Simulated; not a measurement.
The numbers below are computed, except where a source is named.
Be2+, configuration 1s1.5 2s0.5 (fractional occupations, a model configuration).

Code: a radial shooting solver on a logarithmic mesh with Libxc functionals. Model: non-relativistic Kohn-Sham, PBE, spin-polarised, spherical densities, point nucleus; open shells are filled with parallel spins first.

Energy parts (eV):
total: -313.200
kinetic: 312.392
electron-nucleus: -663.826
Hartree: 87.392
exchange-correlation: -49.158

Orbitals (lengths in bohr, moments of r in powers of bohr):
orbital	occ.	eigenvalue (eV)	<r^2>
1s up	1	-153.0401	0.2140
1s down	0.5	-145.7771	0.2219
2s up	0.5	-26.6802	4.160

The highest occupied level is 2s up at -26.680 eV. Virial ratio -V/T = 2.00259. Summed over all electrons, <r^2> = 2.405 bohr^2, which gives a Langevin (diamagnetic) susceptibility term of -1.9 x 10^-6 cm^3/mol. The spin density at the nucleus is 10.432 e/bohr^3 (1s 9.691, 2s 0.741), a Fermi contact field of 547 T. Spin moment in Bohr magnetons: 1. The electron density at the nucleus is 28.69 e/bohr^3. The density falls to 0.001 e/bohr^3 at r = 2.80 bohr.

Run time: the calculation behind this needed 0.05 s of wall time on one thread (processor not recorded).
